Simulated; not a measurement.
CH$_{5}$AlCl$_{2}$O, singlet: at a first-order saddle point.

Input (in.yaml):

```yaml
crystal:
  periodic: [false, false, false]
  atoms:
    - {symbol: Al, position_ang: [-0.830039, 0.562692, -0.005556]}
    - {symbol: C, position_ang: [1.186505, 0.052214, -0.191404]}
    - {symbol: Cl, position_ang: [-1.881284, 0.424595, -1.823152]}
    - {symbol: Cl, position_ang: [-1.076310, 2.289493, 1.147679]}
    - {symbol: H, position_ang: [0.193466, -0.836217, 0.414694]}
    - {symbol: O, position_ang: [-0.905375, -1.026716, 0.896070]}
    - {symbol: H, position_ang: [1.251992, 0.596151, -1.143276]}
    - {symbol: H, position_ang: [1.759521, 0.594762, 0.561076]}
    - {symbol: H, position_ang: [1.709128, -0.887893, -0.402666]}
    - {symbol: H, position_ang: [-1.407705, -1.768981, 0.546537]}
basis:
  gaussian: {orbitals: def2-TZVPP}
hamiltonian: {xc: lda}
```

Launched with

```bash
dft run in.yaml --threads 8 --pin off --events-out ev --progress --plain --max-ram 19148MiB
```

The run's output:

```
Functional definition: SPW92
  name "SPW92"
  cite "Dirac, Proc. Camb. Phil. Soc. 26, 376 (1930) doi:10.1017/S0305004100016108"
  cite "Slater, Phys. Rev. 81, 385 (1951) doi:10.1103/PhysRev.81.385"
  cite "Perdew & Wang, Phys. Rev. B 45, 13244 (1992) doi:10.1103/PhysRevB.45.13244"
  exchange = slater_x
  correlation = pw_c
1483 factors; their error is unknown
mean field evaluation 1: about -34666.7321 eV, gradient 8.3e1 eV
mean field evaluation 2: about -34637.1657 eV, gradient 1.4e2 eV
mean field evaluation 4: about -34679.6551 eV, gradient 1.2e1 eV
mean field evaluation 8: about -34679.9675 eV, gradient 8.6e-2 eV
mean field evaluation 16: about -34679.9380 eV, gradient 1.1e-4 eV
mean field -34679.93802089 eV, -1274.4642153615 hartree, gradient 5.3e-5 eV, S^2 0.000000; 0 other end points of the search recorded, 0 dependent functions left out
reference -34679.93806151 eV, -1274.4642168543 hartree; 33, 33 occupied and 225, 225 virtual orbitals, 1483 factors
Total energy: -34679.93806151 eV, -1274.4642168543 hartree
```

The run took about 4 s on 8 CPU threads of an Intel Xeon (shared host).
